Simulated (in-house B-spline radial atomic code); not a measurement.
Ionisation energies along the 41-electron series, configuration [Kr] 4d5, as differences of self-consistent energies. NIST's values go from ground level to ground level; the uncertainty of those that are theory runs from under 0.1 % in few-electron ions to several per cent in heavy many-electron ones. Computed with an all-electron radial atomic-structure program (B-spline basis): non-relativistic Hartree-Fock, average of the configuration, point nuclei.

This level leaves out relativity, spin-orbit splitting included, which matters for heavy ions.

```json
{"ion": "Cm55+", "configuration after": "[Kr] 4d4", "ionisation energy (eV)": "3372.4", "IE/(q+1)² (eV)": "1.0754", "-ε less Coulomb ΔSCF (eV)": "1.2497", "tabulated value (eV)": "3360", "tabulated kind": "tabulated theory", "computed minus tabulated (eV)": "12"}
{"ion": "Bk56+", "configuration after": "[Kr] 4d4", "ionisation energy (eV)": "3482.1", "IE/(q+1)² (eV)": "1.0717", "-ε less Coulomb ΔSCF (eV)": "1.2517", "tabulated value (eV)": "3469", "tabulated kind": "tabulated theory", "computed minus tabulated (eV)": "13"}
{"ion": "Cf57+", "configuration after": "[Kr] 4d4", "ionisation energy (eV)": "3593.5", "IE/(q+1)² (eV)": "1.0682", "-ε less Coulomb ΔSCF (eV)": "1.2538", "tabulated value (eV)": "3581", "tabulated kind": "tabulated theory", "computed minus tabulated (eV)": "12"}
{"ion": "Es58+", "configuration after": "[Kr] 4d4", "ionisation energy (eV)": "3706.6", "IE/(q+1)² (eV)": "1.0648", "-ε less Coulomb ΔSCF (eV)": "1.2558", "tabulated value (eV)": "3694", "tabulated kind": "tabulated theory", "computed minus tabulated (eV)": "13"}
{"ion": "Fm59+", "configuration after": "[Kr] 4d4", "ionisation energy (eV)": "3821.4", "IE/(q+1)² (eV)": "1.0615", "-ε less Coulomb ΔSCF (eV)": "1.2577", "tabulated value (eV)": "3810", "tabulated kind": "tabulated theory", "computed minus tabulated (eV)": "11"}
{"ion": "Md60+", "configuration after": "[Kr] 4d4", "ionisation energy (eV)": "3937.9", "IE/(q+1)² (eV)": "1.0583", "-ε less Coulomb ΔSCF (eV)": "1.2597", "tabulated value (eV)": "3926", "tabulated kind": "tabulated theory", "computed minus tabulated (eV)": "12"}
{"ion": "No61+", "configuration after": "[Kr] 4d4", "ionisation energy (eV)": "4056.1", "IE/(q+1)² (eV)": "1.0552", "-ε less Coulomb ΔSCF (eV)": "1.2615", "tabulated value (eV)": "4045", "tabulated kind": "tabulated theory", "computed minus tabulated (eV)": "11"}
{"ion": "Lr62+", "configuration after": "[Kr] 4d4", "ionisation energy (eV)": "4176.1", "IE/(q+1)² (eV)": "1.0522", "-ε less Coulomb ΔSCF (eV)": "1.2634", "tabulated value (eV)": "4165", "tabulated kind": "tabulated theory", "computed minus tabulated (eV)": "11"}
{"ion": "Rf63+", "configuration after": "[Kr] 4d4", "ionisation energy (eV)": "4297.7", "IE/(q+1)² (eV)": "1.0492", "-ε less Coulomb ΔSCF (eV)": "1.2652", "tabulated value (eV)": "4287", "tabulated kind": "tabulated theory", "computed minus tabulated (eV)": "11"}
{"ion": "Db64+", "configuration after": "[Kr] 4d4", "ionisation energy (eV)": "4421.0", "IE/(q+1)² (eV)": "1.0464", "-ε less Coulomb ΔSCF (eV)": "1.267", "tabulated value (eV)": "4411", "tabulated kind": "tabulated theory", "computed minus tabulated (eV)": "10"}
{"ion": "Sg65+", "configuration after": "[Kr] 4d4", "ionisation energy (eV)": "4546.1", "IE/(q+1)² (eV)": "1.0436", "-ε less Coulomb ΔSCF (eV)": "1.2687", "tabulated value (eV)": "4540", "tabulated kind": "tabulated theory", "computed minus tabulated (eV)": "6"}
{"ion": "Bh66+", "configuration after": "[Kr] 4d4", "ionisation energy (eV)": "4672.8", "IE/(q+1)² (eV)": "1.041", "-ε less Coulomb ΔSCF (eV)": "1.2704", "tabulated value (eV)": "4660", "tabulated kind": "tabulated theory", "computed minus tabulated (eV)": "13"}
{"ion": "Hs67+", "configuration after": "[Kr] 4d4", "ionisation energy (eV)": "4801.3", "IE/(q+1)² (eV)": "1.0383", "-ε less Coulomb ΔSCF (eV)": "1.2721", "tabulated value (eV)": "4790", "tabulated kind": "tabulated theory", "computed minus tabulated (eV)": "11"}
{"ion": "Mt68+", "configuration after": "[Kr] 4d4", "ionisation energy (eV)": "4931.5", "IE/(q+1)² (eV)": "1.0358", "-ε less Coulomb ΔSCF (eV)": "1.2737", "tabulated value (eV)": "4920", "tabulated kind": "tabulated theory", "computed minus tabulated (eV)": "11"}
{"ion": "Ds69+", "configuration after": "[Kr] 4d4", "ionisation energy (eV)": "5063.3", "IE/(q+1)² (eV)": "1.0333", "-ε less Coulomb ΔSCF (eV)": "1.2753", "tabulated value (eV)": "5060", "tabulated kind": "tabulated theory", "computed minus tabulated (eV)": "3"}
```

Run times: 30 timed runs behind this needed 0.04 to 0.07 s of wall time each (median 0.07 s), on one thread (processor not recorded).
